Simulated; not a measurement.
`N[SiH2][SbH2]` + `CCF` → `CC(F)[SiH2]N` + stibine  (formal exchange of groups at the Si–Sb bond)

Isolated molecules relaxed with PBE0-D4/def2-TZVP; ΔE leaves out vibrations. CCSD(T)/CBS is the MP2 limit (def2-TZVPP, def2-QZVPP) plus CCSD(T) − MP2 in def2-TZVPP, frozen cores. DFT in def2-TZVPP. B3LYP here is the variant with VWN-RPA as its local correlation; programs differ in this. def2 core potentials past Kr. For Sb outer-core shells are correlated without core-valence functions, which leaves a few kJ/mol of doubt a bond. One conformer a species, not always the lowest.

| level | ΔE (kJ/mol) | difference from CCSD(T)/CBS |
| --- | --- | --- |
| r2SCAN-D4 | 49.8 | -3.2 |
| PBE0-D4 | 55.4 | 2.4 |
| B3LYP-D4 | 49.1 | -3.9 |
| ωB97M-V | 44.2 | -8.8 |
| PBE | 54.8 | 1.8 |
| r2SCAN | 50.4 | -2.6 |
| CCSD/def2-TZVPP | 47.0 | -6.0 |
| CCSD(T)/def2-TZVPP | 47.0 | -6.0 |
| MP2/def2-QZVPP | 56.7 | 3.7 |
| SCS-MP2/def2-QZVPP | 53.0 | 0.0 |
| CCSD(T)/CBS | 53.0 | 0 |

Largest T1 diagnostic among the species: 0.014.

CCSD(T)/CBS has its own doubt, a few kJ/mol and more with outer-core shells, so smaller differences from it don't rank the levels.

Wall times of runs on species here (4 to 13 atoms): PBE0-D4/def2-TZVPP single point (4 runs), 0.35 to 3.7 s each; CCSD(T)/def2-TZVPP single point (4 runs), 5.5 s to 4.6 min each. They ran on 2 to 4 threads of Arm Neoverse V1 (where recorded). Some hosts were shared with other jobs. The program was a development build.
